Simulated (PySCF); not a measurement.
## Finite-field polarisability of Kr²⁺ (krypton, charge +2)

[Ar] 3d10 4s2 4p4, high-spin 3P determinant. Calculation: PySCF 2.14, in def2-TZVPPD; no relativity, point nucleus. Frozen: [Ar] 3d10. Energy changes in a uniform field (μhartree):

| axis | F (au) | HF | MP2 | CCSD | CCSD(T) |
| --- | --- | --- | --- | --- | --- |
| x | 0.0051 | -98.996 | -97.796 | -97.467 | -97.394 |
| x | 0.0102 | -396.002 | -391.203 | -389.890 | -389.600 |
| y | 0.0052 | -100.354 | -100.034 | -99.802 | -99.823 |
| y | 0.0104 | -401.469 | -400.191 | -399.264 | -399.348 |

By symmetry the remaining axis equals x.

Derive α along x at CCSD(T) from the two fields.

With ΔE = −αF²/2 − γF⁴/24, α = −(16 ΔE(F) − ΔE(2F))/(6F²) = 7.489 bohr³.

And the mean polarisability at each level?

The components xx, yy, zz at CCSD(T) are 7.489, 7.383, 7.489, the third axis being equal by symmetry to one of the two computed. Means: HF 7.549, MP2 7.479, CCSD 7.457, CCSD(T) 7.454 bohr³.
